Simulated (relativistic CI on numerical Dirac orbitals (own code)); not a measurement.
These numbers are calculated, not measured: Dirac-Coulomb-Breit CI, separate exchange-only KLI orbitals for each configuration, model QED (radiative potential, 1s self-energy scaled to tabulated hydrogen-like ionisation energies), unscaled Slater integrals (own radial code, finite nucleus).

Configuration list (outside the closed core [Ne]): 3s²3p⁶3d⁶, 3s²3p⁵3d⁷, 3s²3p⁴3d⁸, 3s3p⁶3d⁷, 3p⁶3d⁸, 3s3p⁵3d⁸, 3s²3p⁶3d⁵4s, 3s²3p⁶3d⁵4p, 3s²3p⁴3d⁷4s, 3s²3p⁶3d⁵4d, 3s²3p⁵3d⁶4s, 3s²3p⁴3d⁷4p, 3s²3p⁶3d⁵4f, 3s²3p⁴3d⁷4d, 3s²3p⁵3d⁶4p, 3s3p⁵3d⁷4s, 3s²3p⁶3d⁴4s², 3s²3p⁵3d⁶4d, 3s3p⁶3d⁶4s, 3s²3p⁶3d⁵5s, 3s²3p⁵3d⁵4s², 3p⁶3d⁷4s, 3p⁶3d⁷4d, 3s3p⁶3d⁵4s². Levels of other configurations are missing.

At this charge energies of transitions that change n are usually good to better than 1 %, and those within a shell (Δn = 0) to a few per cent.

Outline of the computed level scheme of Cf LXXV. Lowest level of each configuration: 3s²3p⁶3d⁶ ³F4 at 0.000 eV; 3s²3p⁵3d⁷ ⁵G°6 at 728.200 eV.

Some strong electric-dipole decays among the lowest 45 levels: 3s²3p⁵3d⁷ ³D°3 → 3s²3p⁶3d⁶ ³F4 (6.4e+12 s⁻¹); 3s²3p⁵3d⁷ ³F°4 → 3s²3p⁶3d⁶ ³F4 (5.2e+12 s⁻¹); 3s²3p⁵3d⁷ ³P°1 → 3s²3p⁶3d⁶ ³P2 (4.4e+12 s⁻¹); 3s²3p⁵3d⁷ ³P°2 → 3s²3p⁶3d⁶ ³P2 (2.9e+12 s⁻¹); 3s²3p⁵3d⁷ ³P°1 → 3s²3p⁶3d⁶ ³P0 (2.7e+12 s⁻¹); 3s²3p⁵3d⁷ ¹P°1 → 3s²3p⁶3d⁶ ³P2 (2.3e+12 s⁻¹); 3s²3p⁵3d⁷ ³D°3 → 3s²3p⁶3d⁶ ³P2 (1.7e+12 s⁻¹); 3s²3p⁵3d⁷ ³G°5 → 3s²3p⁶3d⁶ ³F4 (9.2e+11 s⁻¹).

LS names give the leading component of a level, which can be under half, so a name can repeat, a term be missing and a line seem to break the LS rules.

Run time: the calculation behind this took 19 s of wall time on one thread (processor not recorded).
